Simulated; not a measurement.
Reaction (redistribution): `[SiH3][NH][AlH][SiH2]Cl` + `CN([SiH2]F)[SiH2]Cl` → `F[SiH2][AlH][NH][SiH3]` + `CN([SiH2]Cl)[SiH2]Cl`

Calculated with an electronic-structure code (gas phase, PBE0-D4/def2-TZVP geometries, no zero-point term in ΔE). CCSD(T)/CBS is the MP2 limit (def2-TZVPP, def2-QZVPP) plus CCSD(T) − MP2 in def2-TZVPP, frozen cores. DFT in def2-TZVPP. B3LYP here is the variant with VWN-RPA as its local correlation; programs differ in this. One conformer a species, not always the lowest.

**Question.** Is it downhill or uphill in electronic energy at CCSD(T)/CBS, and by how much? (Best estimate.)

**Answer.** The program gave: Uphill: ΔE = +4.5 kcal/mol.

**Question.** What do these levels give: PBE-D4, PBE0-D4, ωB97X-V, PBE, r2SCAN, B3LYP, HF/def2-TZVPP, CCSD(T)/def2-TZVPP, SCS-MP2/def2-QZVPP, HF/CBS(def2), MP2/CBS(def2), CCSD/CBS(def2)? (An estimate is asked.)

**Answer.** Computed: PBE-D4 4.2, PBE0-D4 4.4, ωB97X-V 4.2, PBE 4.1, r2SCAN 4.4, B3LYP 4.0, HF/def2-TZVPP 4.1, CCSD(T)/def2-TZVPP 4.5, SCS-MP2/def2-QZVPP 4.2, HF/CBS(def2) 4.1, MP2/CBS(def2) 4.4, CCSD/CBS(def2) 4.4 kcal/mol.

Largest T1 diagnostic among the species: 0.012.

Wall-clock time of a run on species here: PBE0-D4/def2-TZVP vibrational analysis, 4 min. It ran on 4 threads (processor not recorded). Development build of the program.
